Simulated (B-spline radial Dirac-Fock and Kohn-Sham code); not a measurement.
Characteristic X-ray lines: Rf¹⁰⁺

System: the Rf¹⁰⁺ ion in the configuration 1s2 2s2 2p6 3s2 3p6 3d10 4s2 4p6 4d10 4f14 5s2 5p6 5d10 5f8 6s2 6p6 (tabulated as the ground configuration, which this calculation does not bear out).

Level of theory: Dirac-Fock (average of configuration) total-energy differences with a finite nucleus, the Breit interaction including its frequency dependence, and self-energy and vacuum-polarisation corrections; a radial finite-basis atomic code. A line energy is the difference of two single-hole energies; the list is a selection of electric-dipole transitions between resolved j subshells. Electron correlation is not included.

```csv
line,energy (keV),wavelength (Å)
K-P3,156.815,0.079064
K-P2,156.783,0.079080
K-O3,156.476,0.079235
K-O2,156.349,0.079300
Kβ2',155.217,0.079878
Kβ2'',154.743,0.080123
Kβ1,150.762,0.082238
Kβ3,149.062,0.083176
Kα1,133.925,0.092578
Kα2,126.824,0.097761
L1-P3,30.995,0.40001
L1-P2,30.964,0.40041
Lγ4,30.657,0.40443
L1-O2,30.529,0.40612
L2-P1,29.922,0.41435
Lγ6,29.793,0.41615
L2-O1,29.430,0.42128
Lγ3,29.397,0.42175
Lγ2,28.923,0.42866
Lγ1,28.730,0.43156
Lγ5,27.702,0.44757
Lβ3,24.943,0.49707
Lβ1,24.641,0.50316
Lβ4,23.243,0.53342
L3-P1,22.822,0.54327
Lβ5,22.712,0.54589
L3-O4,22.693,0.54636
Lβ7,22.330,0.55524
Lη,21.777,0.56933
Lβ2,21.711,0.57106
```
